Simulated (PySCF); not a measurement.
Numbering as in the mapped SMILES `[CH3:1][O:2][SiH2:3][CH2:4][C:5]#[N:6]`. Each H is labelled by its parent atom.

Geometry: PBE0-D3(BJ)/def2-SVP; GIAO shifts from PySCF 2.14.0 with density-fitted response routines, gas phase, non-relativistic, averaged over equivalent atoms.

At LDA/pcSseg-1 (144 basis functions, 21 s wall time on 1 thread of an Arm Neoverse N1, shared host):
| atoms | δ (ppm) |
| --- | --- |
| C5 | 119.1 |
| C1 | 56.4 |
| C4 | 1.2 |
| O2 | 18.3 |
| Si3 | -7.1 |
| N6 | 316.8 |
| H(Si3) | 5.30 |
| H(C1) | 3.83 |
| H(C4) | 1.86 |

Referencing at the same level of theory: $^{13}$C (180.72 ppm) and $^{29}$Si (318.36 ppm) and $^{1}$H (30.83 ppm) against TMS; $^{17}$O (342.75 ppm) against H2O; NH3 for $^{15}$N (271.91 ppm).

Q: Predict the values at B97-D/pcSseg-1 on the same geometry.

A: 
| atoms | δ at B97-D/pcSseg-1 | change |
| --- | --- | --- |
| C5 | 110.8 | -8.3 |
| C1 | 55.4 | -1.0 |
| C4 | 1.6 | +0.4 |
| O2 | 12.7 | -5.6 |
| Si3 | -17.5 | -10.4 |
| N6 | 287.6 | -29.2 |
| H(Si3) | 4.83 | -0.47 |
| H(C1) | 3.76 | -0.07 |
| H(C4) | 1.75 | -0.11 |

Scale: $^{13}$C (σ = 179.17 ppm), $^{29}$Si (σ = 347.23 ppm), $^{1}$H (σ = 31.41 ppm) against TMS; $^{17}$O (σ = 330.37 ppm) vs H2O; $^{15}$N (σ = 260.85 ppm) against NH3 (reference shieldings calculated alike).

The largest change is at N6 (nitrile nitrogen). Cost: 144 basis functions, 26 s wall time on 1 thread of an Arm Neoverse N1, shared host. The order of the carbon signals is the same at both levels.

Experimental scales use liquid or dissolved standards, which lie at an offset from isolated NH3 (liquid NH3: subtract about 20 ppm) and H2O (liquid H2O: subtract about 36 ppm). Unscaled 15N shifts of sp2 nitrogen often come out too high even then, by a few to some tens of ppm.
